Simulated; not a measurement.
Two structures of CH9FSi2, singlet, reached by relaxing down either side of one saddle point (PBE0-D4/def2-TZVP). Energies are electronic, without zero-point energy. Basis: def2-TZVPP and def2-QZVPP; cores frozen in the correlated methods. Extrapolation: Hartree–Fock as exp(−7.88 √X), correlation as X^−2.97. First:

Si1  (-0.732, -0.457, 0.104)
C2  (-0.579, 0.973, 1.301)
H3  (-2.143, -0.917, -0.016)
H4  (0.015, -1.644, 0.651)
Si5  (0.143, 0.024, -2.011)
H6  (1.568, -1.282, 1.251)
F7  (2.378, -0.902, 1.501)
H8  (-1.120, 1.845, 0.927)
H9  (0.469, 1.248, 1.436)
H10  (-0.992, 0.707, 2.277)
H11  (-0.606, 1.159, -2.617)
H12  (0.022, -1.159, -2.905)
H13  (1.576, 0.403, -1.899)
(Å)

Second:

Si1  (0.047, -1.745, -0.279)
C2  (-0.299, 1.587, 1.834)
H3  (-1.256, -1.562, 0.412)
H4  (0.140, -3.147, -0.765)
Si5  (0.306, -0.226, -2.043)
H6  (0.516, 0.866, 1.896)
F7  (1.214, -1.532, 0.806)
H8  (-0.138, 2.249, 0.983)
H9  (-0.333, 2.177, 2.749)
H10  (-1.245, 1.059, 1.710)
H11  (0.218, 1.177, -1.560)
H12  (-0.785, -0.470, -3.026)
H13  (1.616, -0.432, -2.715)
(Å)

**Question.** Which bonds change from the first to the second?

**Answer.** CH₈Si₂ ([CH3][SiH2][SiH3]) + HF → Si₂H₅F ([F][SiH2][SiH3]) + CH₄; bonds formed: Si1–F7, C2–H6; bonds broken: Si1–C2, H6–F7.

**Question.** Give the saddle point's structure and its height above each. (An estimate is asked for; the value comes from the calculation.)

**Answer.** By the calculation: 1.783 eV above the first and 3.045 eV above the second (CCSD(T) at an estimated basis limit (MP2 extrapolated from triple and quadruple zeta, plus CCSD(T) − MP2 in triple zeta)).
```xyz
13
angstrom
Si -0.2995 -0.7385 0.1177
C -0.3992 0.8277 1.5607
H -1.7942 -0.5790 0.0562
H -0.1570 -2.1001 0.6805
Si 0.3988 -0.2398 -2.0545
H 0.7247 0.2715 1.2047
F 1.5895 -0.4229 0.6634
H -0.9072 1.5522 0.9275
H 0.3094 1.3957 2.1826
H -1.0940 0.3396 2.2405
H 0.6411 1.2283 -2.1310
H -0.6645 -0.5829 -3.0380
H 1.6522 -0.9516 -2.4104
```

No T1 diagnostic of these runs exceeds 0.014.

Labels in which every atom is bracketed show which atoms are joined, not bond orders.

For scale, one of the runs: CCSD(T)/def2-TZVPP, 272 basis functions, launched by `dft run in.yaml --threads 8 --pin off --events-out ev --progress --plain --max-ram 19148MiB`. Time: 23 s of wall clock on 8 CPU threads of an Intel Xeon 6975P-C; the host was shared. Peak host memory: 7.6 GiB.
